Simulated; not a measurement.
Values are calculated unless marked as measured or tabulated.
Kinetic energies: the exact non-interacting value of the Kohn-Sham orbitals and orbital-free approximations, as 100 (|E| - |E exact|)/|E exact|, negative where the magnitude is too small. Species: Bi3+ [Hg]; Cd7+ [Kr] 4d5. Code: a radial shooting solver on a logarithmic mesh with Libxc functionals. Model: non-relativistic Kohn-Sham, PBE, spin-polarised, spherical densities, point nucleus. Every spin shell is full or empty, so the densities are truly spherical. Functionals are evaluated on that one density, not self-consistently.

functional          Bi3+     Cd7+
exact (hartree)  20093.0  5450.93
Thomas-Fermi       -4.55    -5.36
von Weizsacker    -65.03   -57.71
TF + vW           +30.42   +36.93
TF + vW/9          -0.67    -0.66
TF + vW/5          +2.44    +3.10
LC94               +0.03    +0.08
APBEK              +0.05    +0.14
Thakkar            -0.78    -0.54
Pearson            -0.82    -0.93
PG1               +12.24   +15.44
DePristo-Kress     -0.19    -0.07

Timing: of two timed runs behind this, the shorter needed 0.27 s of wall time and the longer 0.41 s, on one thread (processor not recorded).
